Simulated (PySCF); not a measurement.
## Polonium: a sound run and one with changed settings

Sound run: Po⁺ [Xe] 4f14 5d10 6s2 6p3, Po²⁺ [Xe] 4f14 5d10 6s2 6p2. Calculation: PySCF 2.14, in cc-pVTZ-PP with ECP60MDF; scalar relativity through the core potential. The sound run starts from symmetry-adapted Hartree-Fock orbitals and uses a fine grid where one is needed.

Changed run: radial step 0.8 in ln r (0.13 in the sound run). This setting is unsound on purpose.

```csv
species,method,sound run (hartree),changed run (hartree),converged
Po⁺,UHF,-236.45750,-236.45750,yes
Po⁺,r2SCAN,-237.59574,-235.05089,yes
Po⁺,TPSS,-237.40904,-235.19967,yes
Po²⁺,UHF,-235.81531,-235.81531,yes
Po²⁺,r2SCAN,-236.93171,-234.37481,yes
Po²⁺,TPSS,-236.75421,-234.53472,yes
```

Ionisation energy of Po⁺:

```
method  sound run (eV)  changed run (eV)
   UHF          17.475            17.475
r2SCAN          18.069            18.397
  TPSS          17.819            18.094
```

A coarse radial grid mis-integrates the density and the exchange-correlation energy, with errors of either sign; Hartree-Fock needs no grid.

For comparison, NIST gives 19.3 ± 1.7 eV between the lowest levels.

Timing: 16 of the runs behind this (PySCF) needed 0.01 to 1.5 s of wall time each (median 0.28 s), on one thread of Arm Neoverse V1. The hosts were shared with other jobs. Work shared with other runs, such as the integrals, isn't counted.
